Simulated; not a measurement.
Values are calculated unless marked as measured or tabulated.
V4+, 19 electrons, occupied as [Ar] 3d1. Code: a radial shooting solver on a logarithmic mesh with Libxc functionals. Model: scalar-relativistic Kohn-Sham, PBE, spin-polarised, spherical densities, point nucleus; open shells are filled with parallel spins first.

Local quantities along the radius. ELF = 1/(1 + alpha^2) is the electron localisation function; alpha = (tau - tau_W)/tau_unif compares the Pauli kinetic energy density with that of the uniform gas (summed over spins); s = |grad rho|/(2 (3 pi^2)^(1/3) rho^(4/3)) is the reduced gradient; r v_xc is r times the local exchange-correlation potential of spin up (hartree bohr); -r V(r) is the screened charge that the Kohn-Sham potential of spin up presents (atomic units). tau is taken from the large components.

r (bohr)    ELF    alpha       s    r v_xc  -r V(r)
0.002481  1.000  0.01491  0.4654  -0.08592    22.85
0.00282   1.000  0.01505  0.4572  -0.09188    22.82
0.003205  1.000  0.01526  0.4505  -0.09869    22.79
0.003642  1.000  0.01554  0.4452   -0.1064    22.76
0.00414   1.000  0.01590  0.4412   -0.1151    22.72
0.004743  1.000  0.01640  0.4385   -0.1256    22.67
0.00539   1.000  0.01698  0.4371   -0.1366    22.62
0.006127  1.000  0.01770  0.4370   -0.1490    22.56
0.006963  1.000  0.01858  0.4382   -0.1627    22.50
0.007914  1.000  0.01967  0.4406   -0.1778    22.42
0.008995  1.000  0.02100  0.4444   -0.1945    22.34
0.01022   0.999  0.02265  0.4496   -0.2127    22.25
0.01162   0.999  0.02470  0.4564   -0.2325    22.14
0.01321   0.999  0.02729  0.4648   -0.2538    22.02
0.01501   0.999  0.03057  0.4752   -0.2767    21.88
0.0172    0.999  0.03511  0.4886   -0.3025    21.71
0.01954   0.998  0.04076  0.5038   -0.3280    21.54
0.02221   0.998  0.04829  0.5218   -0.3543    21.34
0.02525   0.997  0.05856  0.5431   -0.3810    21.12
0.02869   0.995  0.07285  0.5680   -0.4075    20.88
0.03261   0.991  0.09326  0.5970   -0.4332    20.61
0.03706   0.985   0.1231  0.6304   -0.4571    20.31
0.04212   0.973   0.1679  0.6679   -0.4785    19.98
0.04788   0.947   0.2367  0.7083   -0.4965    19.63
0.05441   0.894   0.3436  0.7487   -0.5104    19.24
0.06185   0.794   0.5089  0.7825   -0.5202    18.81
0.07085   0.626   0.7726  0.7976   -0.5266    18.32
0.08053   0.451    1.103  0.7737   -0.5296    17.83
0.09153   0.324    1.444  0.6970   -0.5307    17.29
0.104     0.272    1.637  0.5720   -0.5355    16.72
0.1182    0.291    1.560  0.4352   -0.5605    16.12
0.1344    0.382    1.273  0.3350   -0.6162    15.52
0.1527    0.526   0.9502  0.2951   -0.6882    14.90
0.1736    0.670   0.7011  0.3089   -0.7579    14.25
0.1973    0.772   0.5428  0.3599   -0.8159    13.57
0.2242    0.827   0.4571  0.4364   -0.8562    12.88
0.2569    0.844   0.4301  0.5411   -0.8743    12.14
0.292     0.817   0.4728  0.6615   -0.8646    11.44
0.3318    0.714   0.6334  0.7975   -0.8293    10.74
0.3771    0.476    1.050  0.9150   -0.7774    10.05
0.4286    0.221    1.877  0.9136   -0.7201    9.369
0.4872    0.127    2.618  0.6800   -0.6524    8.673
0.5537    0.174    2.179  0.3570   -0.7072    8.092
0.6293    0.395    1.237  0.2193   -0.8430    7.591
0.7153    0.676   0.6926  0.2591   -0.9379    7.068
0.8129    0.814   0.4775  0.3735    -1.008    6.570
0.9239    0.855   0.4124  0.5189    -1.034    6.107
1.059     0.847   0.4249  0.7058    -1.011    5.674
1.203     0.801   0.4990  0.9316   -0.9433    5.331
1.367     0.699   0.6558   1.238   -0.8371    5.044
1.554     0.520   0.9604   1.673   -0.7116    4.811
1.766     0.290    1.566   2.318   -0.6050    4.648
2.007     0.111    2.834   3.310   -0.5391    4.556
2.282     0.031    5.627   4.895   -0.4871    4.493
2.593     0.007    12.02   7.507   -0.4140    4.416
2.947     0.001    27.03   11.97   -0.3198    4.320
3.35      0.000    63.66   19.98   -0.2253    4.225
3.838     0.000    171.0   36.77   -0.1415    4.142
4.362     0.000    489.5   70.69  -0.08379    4.084

On this mesh the ELF has minima near r = 0.10, 0.49 bohr, which separate the shells, and maxima near 0.26 (0.84), 0.92 (0.85).

Self-consistent cycle (total energy in hartree, residual of the potential): 1: -942.520866, 7e+00; 2: -944.441479, 4e+00; 3: -945.454126, 2e-01; 4: -945.457719, 1e-01; 5: -945.459129, 1e-02; 6: -945.459139, 4e-04; 7: -945.459139, 2e-04; 8: -945.459139, 5e-06; 9: -945.459139, 3e-06; 10: -945.459139, 1e-06; 11: -945.459139, 9e-08; 12: -945.459139, 2e-08; 13: -945.459139, 8e-09; 14: -945.459139, 4e-10.

Cost: the run behind this took 0.17 s on one thread of Intel Xeon Platinum 8488C. The host was shared with other jobs, which can slow a run.
